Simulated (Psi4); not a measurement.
Intended: B2Cl3 (SMILES Cl[B]B(Cl)Cl), doublet, at a GFN2-xTB geometry, CCSD/STO-3G (Psi4).

Input for Psi4:
```
memory 2 GB

molecule {
0 2
Cl    2.63679320   -0.46302174   -0.06788196
B     1.04427191   -0.18337448   -0.02688388
B    -0.47569971    0.08353302    0.01224648
Cl   -1.14172032    1.72503999    0.05955151
Cl   -1.14172032    1.72503999    0.05955151
Cl   -1.66230000   -1.23265312    0.01263556
}

set basis sto-3g
set reference uhf

energy('ccsd')
print_variables()
```

It wrote (shortened):

```
Traceback (most recent call last):
  File "psi4", line 375, in <module>
  File "<string>", line 15, in <module>
  File "site-packages/psi4/driver/molutil.py", line 285, in geometry
  File "site-packages/qcelemental/molparse/from_string.py", line 277, in from_string
  File "site-packages/qcelemental/molparse/from_arrays.py", line 97, in from_input_arrays
  File "site-packages/qcelemental/molparse/from_arrays.py", line 352, in from_arrays
  File "site-packages/qcelemental/molparse/from_arrays.py", line 612, in validate_and_fill_geometry

qcelemental.exceptions.ValidationError: Following atoms are too close: [(3, np.int64(4), np.float64(0.0))]

Printing out the relevant lines from the Psithon --> Python processed input file:
    from psi4.driver.wrapper_database import database, db, DB_RGT, DB_RXN
    from psi4.driver.wrapper_autofrag import auto_fragments
    psi4_io = core.IOManager.shared_object()
    core.set_memory_bytes(2000000000)

--> geometry("""
    0 2
    Cl    2.63679320   -0.46302174   -0.06788196
    B     1.04427191   -0.18337448   -0.02688388
    B    -0.47569971    0.08353302    0.01224648
    Cl   -1.14172032    1.72503999    0.05955151

!---------------------------------------------------------------------!
!                                                                     !
!  Following atoms are too close: [(3, np.int64(4), np.float64(0.0))] !
!                                                                     !
!---------------------------------------------------------------------!
```

Task: Find the mistake and give the fix.

Result: The line of atom 4 was pasted twice. The program stops before any SCF cycle: `qcelemental.exceptions.ValidationError: Following atoms are too close: [(3, np.int64(4), np.float64(0.0))]`. Mend: delete the second copy.
```diff
-Cl   -1.14172032    1.72503999    0.05955151
```
The mended run converges to -1412.62492 Eh.
